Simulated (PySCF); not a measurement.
Isomers of C6H13FSSi.

All values: PBE0/pcSseg-1 (PySCF) at GFN2-xTB geometries, gas phase, one conformer each.

**Question.** Rank by the highest IAO charge on any atom, highest value first.
A. `[CH2:1]=[CH:2][Si@@H:3]([F:4])[C:5]([CH3:6])([CH3:7])[CH2:8][SH:9]` with C1–C2–Si3–F4 -13°, C2–Si3–C5–C6 59°, Si3–C5–C8–S9 179°, C5–C8–S9–H 75°
B. `[CH3:1][S:2]/[C:3](=[CH:4]\[CH:5]([CH3:6])[CH3:7])[SiH2:8][F:9]` with C1–S2–C3–C4 158°, C3–C4–C5–C6 99°, S2–C3–Si8–F9 -172°
C. `[CH3:1][CH:2]([CH3:3])[S:4][C@@H:5]1[CH2:6][Si@H:7]1[CH2:8][F:9]` with C1–C2–S4–C5 165°, C2–S4–C5–C6 -67°, C6–Si7–C8–F9 -103°
D. `[CH3:1][S:2]/[CH:3]=[C:4](\[CH3:5])[CH2:6][SiH2:7][CH2:8][F:9]` with C1–S2–C3–C4 169°, C3–C4–C6–Si7 94°, C4–C6–Si7–C8 -52°, C6–Si7–C8–F9 -58°

**Answer.** A (+1.192 e), B (+1.085 e), C (+0.805 e), D (+0.748 e).

**Question.** Rank by the lowest Hirshfeld charge on any atom, highest value first.
A. `[CH3:1][CH:2]([CH3:3])[S:4][C@@H:5]1[CH2:6][Si@H:7]1[CH2:8][F:9]` with C1–C2–S4–C5 165°, C2–S4–C5–C6 -67°, C6–Si7–C8–F9 -103°
B. `[CH3:1][S:2]/[C:3](=[CH:4]\[CH:5]([CH3:6])[CH3:7])[SiH2:8][F:9]` with C1–S2–C3–C4 158°, C3–C4–C5–C6 99°, S2–C3–Si8–F9 -172°
C. `[CH3:1][S:2]/[CH:3]=[C:4](\[CH3:5])[CH2:6][SiH2:7][CH2:8][F:9]` with C1–S2–C3–C4 169°, C3–C4–C6–Si7 94°, C4–C6–Si7–C8 -52°, C6–Si7–C8–F9 -58°

**Answer.** C (-0.153 e), A (-0.174 e), B (-0.199 e).

All values together:

```csv
SMILES,μ (D),HOMO (eV),LUMO (eV),lowest IAO charge (e),highest IAO charge (e),lowest Hirshfeld charge (e),highest Hirshfeld charge (e)
CCC/C=C(\[SiH2]F)SC,2.68,-6.18,-0.59,-0.540 (F),+1.078 (Si),-0.204 (F),+0.413 (Si)
CS/C(=C\C(C)C)[SiH2]F,1.65,-6.24,-0.28,-0.539 (F),+1.085 (Si),-0.199 (F),+0.410 (Si)
CC(C)S[C@@H]1C[Si@H]1CF,2.01,-6.29,0.07,-0.528 (C),+0.805 (Si),-0.174 (C),+0.336 (Si)
C=C[Si@@H](F)C(C)(C)CS,1.39,-6.83,-0.69,-0.541 (F),+1.192 (Si),-0.200 (F),+0.436 (Si)
CS/C=C(\C)C[SiH2]CF,0.75,-5.72,0.22,-0.530 (C),+0.748 (Si),-0.153 (C),+0.342 (Si)
```

Conformers: `[CH3:1][CH2:2][CH2:3]/[CH:4]=[C:5](\[SiH2:6][F:7])[S:8][CH3:9]` with C1–C2–C3–C4 -179°, C2–C3–C4–C5 -114°, C4–C5–Si6–F7 -53°, C4–C5–S8–C9 -3°; `[CH3:1][S:2]/[C:3](=[CH:4]\[CH:5]([CH3:6])[CH3:7])[SiH2:8][F:9]` with C1–S2–C3–C4 158°, C3–C4–C5–C6 99°, S2–C3–Si8–F9 -172°; `[CH3:1][CH:2]([CH3:3])[S:4][C@@H:5]1[CH2:6][Si@H:7]1[CH2:8][F:9]` with C1–C2–S4–C5 165°, C2–S4–C5–C6 -67°, C6–Si7–C8–F9 -103°; `[CH2:1]=[CH:2][Si@@H:3]([F:4])[C:5]([CH3:6])([CH3:7])[CH2:8][SH:9]` with C1–C2–Si3–F4 -13°, C2–Si3–C5–C6 59°, Si3–C5–C8–S9 179°, C5–C8–S9–H 75°; `[CH3:1][S:2]/[CH:3]=[C:4](\[CH3:5])[CH2:6][SiH2:7][CH2:8][F:9]` with C1–S2–C3–C4 169°, C3–C4–C6–Si7 94°, C4–C6–Si7–C8 -52°, C6–Si7–C8–F9 -58°.

Timing: 5 timed runs behind this (PBE0/pcSseg-1 NMR shielding; inputs of 22 atoms) needed 72 s to 2.3 min of wall time each (median 1.7 min), on one thread of various Arm Neoverse and Intel Xeon processors. The hosts were shared with other jobs.
